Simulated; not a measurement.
Kinetic energies: the exact non-interacting value of the Kohn-Sham orbitals and orbital-free approximations, in hartree. Species: Fr4+ [Hg] 6p3; Ga+ [Ar] 3d10 4s2; Sb3+ [Kr] 4d10 5s2; Ra42+ [Kr] 4d10; Fe22+ [He] 2s2. All-electron calculation, non-relativistic Kohn-Sham, exchange-only B88, spin-polarised, spherical densities, point nucleus. Program: a radial shooting solver on a logarithmic mesh with Libxc functionals. Every spin shell is full or empty, so the densities are truly spherical. Functionals are evaluated on that one density, not self-consistently.

functional         Fr4+      Ga+     Sb3+    Ra42+    Fe22+
exact           22472.5  1923.28  6311.72  22015.3  804.944
Thomas-Fermi      21466   1802.8   5979.6    20946   715.07
von Weizsacker   7735.0   938.59   2607.0   8000.2   698.54
TF + vW           29201   2741.4   8586.6    28946   1413.6
TF + vW/9         22326   1907.1   6269.3    21835   792.68
LC94              22481   1921.8   6316.2    21989   793.18
revAPBEK          22516   1928.0   6330.6    22026   799.41
Perdew 92         22327   1907.3   6269.8    21837   792.84
Thakkar           22296   1912.9   6275.4    21818   794.45
LKT               25941   2366.7   7514.4    25609   1192.8
PG1               25175   2274.2   7256.4    24821   1135.9
DePristo-Kress    22431   1920.0   6305.8    21944   783.93

Cost: 5 timed runs behind this needed 0.1 to 0.38 s of wall time each (median 0.23 s), on one thread (processor not recorded).
